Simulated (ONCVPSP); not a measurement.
Scattering properties, ONCV potential for Cs (Z = 55)

caesium, optimised norm-conserving Vanderbilt (ONCV), made with ONCVPSP 4.0.1 (BLYP, scalar-relativistic). Core [Xe], reference 6s1. Waves: 6s: rc 3.85 bohr, ncon 4, nbas 8, qcut 1.4 1/bohr, local; p scattering state at 0.05 Ha: rc 4.05 bohr, ncon 5, nbas 10, qcut 1.9 1/bohr, 2 projectors, debl 1.4 Ha; d scattering state at 0.05 Ha: rc 3.85 bohr, ncon 3, nbas 6, qcut 2.6 1/bohr, 2 projectors, debl 2.9 Ha. Local part: the s channel. Core correction: Teter function, fcfact 2, rcfact 1.25.

The phase is arctan(r·R′/R) of the radial function R(r), unwrapped; energies in Ha, scanned from -2 to 5 Ha. A pole is an energy at which the radial function vanishes at the test radius. The pseudo phase is shifted by a multiple of π to meet the all-electron one at the reference energy, and phase errors are pseudo minus all-electron; the curves can meet again beyond the range given. Levels narrower than the energy grid can be missing from the lists of poles.

Problem. For each channel, where are the poles, and over which energies does the pseudopotential scatter like the atom?

Solution.

```csv
channel,radius (bohr),reference energy (Ha),"poles, all-electron","poles, pseudo",unbroken range about the reference energy with phases within 0.05 rad,phase error 1 Ha above the reference energy (rad)
s,3.90,-0.07,"-0.96, 0.69, 2.93","0.53, 1.82, 3.55",-0.8 to 0.5,-0.367
p,4.12,0.05,"-0.46, 0.89, 2.94","0.55, 1.13, 4.17",-0.1 to 0.1,-3.002
d,3.90,0.05,"0.27, 1.80, 4.23","0.44, 3.34",0.0 to 0.2,+2.669
```

Phases in the s channel:

```
E (Ha)  all-electron   pseudo
 -1.98         1.410   -1.728
 -1.62         1.385   -1.750
 -1.26         1.338   -1.784
 -0.90        -1.758   -1.842
 -0.54        -1.955   -1.980
 -0.18        -2.676   -2.686
  0.18        -4.382   -4.404
  0.54        -4.658   -4.716
  0.90        -4.783   -5.080
  1.26        -4.963   -7.576
  1.62        -6.511   -7.798
  1.98        -7.631   -7.896
  2.34        -7.766   -8.080
  2.70        -7.826  -10.578
  3.06        -7.870  -10.902
  3.42        -7.917  -10.976
  3.78        -7.996  -11.030
  4.14        -8.322  -11.113
  4.50       -10.590  -11.708
  4.86       -10.858  -13.941
```

The ONCVPSP run behind this took 4.6 s of wall time on one thread (processor not recorded).
